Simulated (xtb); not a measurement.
The aim was a calculation of chlorine atom (Cl), doublet with GFN2-xTB in xtb.

Here is a job for xtb.
```
$ xtb mol.xyz --gfn 2 --chrg 0 --uhf 1 --json

# file mol.xyz
2

Cl    0.00000000    0.00000000    0.00000000
Cl    0.00000000    0.00000000    0.00000000
```

What the program printed (banner, timings and long lists left out):

```
   ID    Z sym.   atoms
    1   17 Cl     1, 2

           -------------------------------------------------
          |                Calculation Setup                |
           -------------------------------------------------

########################################################################
[ERROR] Program stopped due to fatal error
-3- Some atoms in the start geometry are *very* close
-2- XTB REFUSES TO CONTINUE WITH THIS CALCULATION!
-1- Found *very* short distance of  0.000E+00 for Cl1-Cl2
########################################################################
```

Question: Find the mistake and give the fix.

Answer: The line of atom 1 was pasted twice. The program stops before any SCF cycle: `-1- Found *very* short distance of  0.000E+00 for Cl1-Cl2`. Mend: delete the second copy.
```diff
 # file mol.xyz
-2
+1
-Cl    0.00000000    0.00000000    0.00000000
```
The mended run converges to -4.48253 Eh.
